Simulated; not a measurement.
HBO, SMILES `B=O` (lower singlet) (charge 0, multiplicity 1). This singlet lies 5.06 eV below the relaxed triplet at the level composite: frozen-core CCSD(T) with HF/cc-pVQZ and the correlation energy extrapolated as X^-3 from cc-pVTZ and cc-pVQZ, plus CCSDT(Q) minus CCSD(T) in cc-pVDZ.

Cartesian coordinates (Å):
SMILES: B=O
```xyz
3

B     -0.0103    -0.0001     0.0000
O      1.1886     0.0072     0.0000
H     -1.1783    -0.0071     0.0000
```
Charge 0, spin multiplicity 1.

Q: Give the natural occupations of the active orbitals, the CASSCF energy and the corrected energy for frozen-core fic-MRCISD+Q@CASSCF(2e,2o)/cc-pVTZ // B3LYP-D3(BJ)/def2-TZVP.

A: 
The natural occupations is 1.96, 0.04, the CASSCF energy comes out as -100.2262 Ha and the corrected energy is -100.5464 Ha. The weight of the reference is 0.923.
